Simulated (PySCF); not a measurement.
(E)-1-chloro-3,3-difluoroprop-1-ene (C3H3ClF2), SMILES C(/C(F)F)=C\Cl. Heavy atoms are numbered as in [F:1][CH:2]([F:3])/[CH:4]=[CH:5]/[Cl:6]. Hydrogens are named by the atom that carries them.

Geometry: B3LYP-D3(BJ)/def2-SVP. The values are those of a single conformer.

These are PBE/def2-TZVP in PySCF values and carry that method's errors.

ESP charges are fitted to the potential on shells at 1.4 to 2.0 van der Waals radii. Atomic charges (e), one atom of each kind:

```csv
atom,Mulliken,meta-Löwdin,IAO,ESP fit,Löwdin
F1,-0.16,-0.28,-0.29,-0.18,0.16
C2 (CH),0.26,0.43,0.43,0.28,-0.49
C4 (CH),-0.19,-0.17,-0.21,?,-0.20
C5 (CH),-0.04,-0.10,-0.15,-0.20,-0.45
Cl6,-0.07,-0.02,0.01,?,0.39
H on C2,0.07,0.12,0.15,?,0.13
H on C4,0.14,0.14,0.18,?,0.15
H on C5,0.16,0.15,0.18,0.21,0.14
```

Problem. What belongs in the gaps? (An estimate is asked for; the answer gives what the named calculation found.)

Solution. 
- C4 (CH), ESP fit: -0.14
- Cl6, ESP fit: -0.03
- H on C2, ESP fit: 0.08
- H on C4, ESP fit: 0.15

Problem. Give the Mayer and Wiberg (Löwdin basis) orders of the bonds. (The exact figures need the calculation; the answer reports its results.)

Solution. 
| bond | Mayer | Wiberg |
|---|---|---|
| F1–C2 | 1.11 | 1.73 |
| C2–F3 | 1.12 | 1.73 |
| C2–C4 | 1.01 | 1.21 |
| C4–C5 | 1.89 | 2.08 |
| C5–Cl6 | 1.11 | 1.76 |
